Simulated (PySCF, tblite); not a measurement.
Isomers of C5H9FO3Si. Calculated harmonic vibrations of the isolated species, GFN2-xTB (tblite), most abundant isotopes, no scaling. Errors from tens to a few hundred cm⁻¹ against measured bands are possible. Modes of hydrogen on silicon can be 10 to 20 % off. One conformer each.

Electronic energies: PBE0/pcSseg-1 single points on the GFN2-xTB geometries (PySCF, gas phase).

| SMILES | electronic energy, lowest = 0 (kJ/mol) |
| --- | --- |
| C/C(=C/C(=O)O)O[SiH2]CF | 48.0 |
| CCOC1=C(O[SiH2]O)[C@H]1F | 202.4 |
| O=C(O)/C=C(/CCF)[SiH2]O | 0.0 |

**Question.** How do GFN2-xTB zero-point energies change the relative energies?

**Answer.** 
```
                  SMILES  ZPE (kJ/mol)  of it from modes above 1550 cm⁻¹  electronic (kJ/mol)  with ZPE, lowest = 0 (kJ/mol)  lowest mode (cm⁻¹)  rings
 O=C(O)/C=C(/CCF)[SiH2]O         352.1                             179.3                  0.0                            0.0                  34      0
 C/C(=C/C(=O)O)O[SiH2]CF         347.5                             176.8                 48.0                           43.4                   8      0
CCOC1=C(O[SiH2]O)[C@H]1F         347.8                             169.8                202.4                          198.1                  26      1
```

The zero-point energies span 4.6 kJ/mol, from `C/C(=C/C(=O)O)O[SiH2]CF` to `O=C(O)/C=C(/CCF)[SiH2]O`. The order is unchanged.

**Question.** And how do the electronic energies of GFN2-xTB itself compare?

**Answer.** `O=C(O)/C=C(/CCF)[SiH2]O` 0.0; `C/C(=C/C(=O)O)O[SiH2]CF` 1.3; `CCOC1=C(O[SiH2]O)[C@H]1F` 43.5 kJ/mol, lowest = 0. Against the energies above, taken from the same isomer `O=C(O)/C=C(/CCF)[SiH2]O`, the largest difference is 158.9 kJ/mol.

Wall-clock times with 19 atoms in the input: PBE0/pcSseg-1 NMR shielding in PySCF (3 runs), 39 to 62 s each. They ran on one thread of Arm Neoverse V1 or Arm Neoverse V2. The hosts were shared, so the times are rough.
